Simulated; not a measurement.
Program: an electronic-structure code. Geometries: PBE0-D4/def2-TZVP. ΔE: electronic, gas phase. CCSD(T)/CBS adds triple-zeta CCSD(T) − MP2 to the extrapolated MP2 energy (def2 sets, frozen cores). This one scheme is used for every species. Functionals use def2-TZVPP. B3LYP here is the variant with VWN-RPA as its local correlation; programs differ in this. Triplets are unrestricted, without spin–orbit coupling. One conformer a species, not always the lowest.

Consider the formal loss of a carbene: `C[SiH](F)[SiH2]F` → `[CH2]` (triplet) + `F[SiH2][SiH2]F`.

```tsv
level	ΔE (eV)	difference from CCSD(T)/CBS
PBE-D4	5.13	0.09
r2SCAN-D4	4.85	-0.19
PBE0-D4	5.04	0.00
B3LYP-D4	4.97	-0.07
ωB97X-V	5.15	0.11
ωB97M-V	5.09	0.05
B2PLYP	4.94	-0.10
PBE	5.06	0.02
r2SCAN	4.83	-0.21
PBE0	4.98	-0.06
B3LYP	4.86	-0.18
HF/def2-TZVPP	3.46	-1.58
MP2/def2-TZVPP	5.06	0.02
SCS-MP2/def2-TZVPP	5.03	-0.01
CCSD/def2-TZVPP	4.79	-0.25
CCSD(T)/def2-TZVPP	4.91	-0.13
HF/def2-QZVPP	3.46	-1.58
MP2/def2-QZVPP	5.14	0.10
SCS-MP2/def2-QZVPP	5.12	0.08
HF/CBS(def2)	3.46	-1.58
MP2/CBS(def2)	5.19	0.15
CCSD/CBS(def2)	4.93	-0.11
CCSD(T)/CBS	5.04	0
```

Largest T1 diagnostic among the species: 0.012.

In def2-TZVPP, CCSD(T) changes the Hartree–Fock value by +1.45 eV (the triples alone add +0.12 eV) and MP2 changes it by +1.60 eV. From PBE to PBE0 (25 % exact exchange), in def2-TZVPP and without D4, ΔE moves by −0.08 eV. The D4 term adds +0.11 eV with B3LYP and +0.06 eV with PBE0; it sums over pairs of atoms, weighted by their polarisabilities, and B3LYP, whose exchange is more repulsive, gets the larger term.

CCSD(T)/CBS has its own doubt, a few kJ/mol and more with outer-core shells, so smaller differences from it don't rank the levels.

Wall times of runs on species here (3 to 11 atoms): PBE-D4/def2-TZVPP single point (3 runs), 0.5 to 2.4 s each; PBE0-D4/def2-TZVP vibrational analysis (2 runs), 1.9 s to 2.2 min each. They ran on 2 to 4 threads of AMD EPYC 7R13 or Arm Neoverse V1. The hosts were shared with other jobs. The program was a development build.
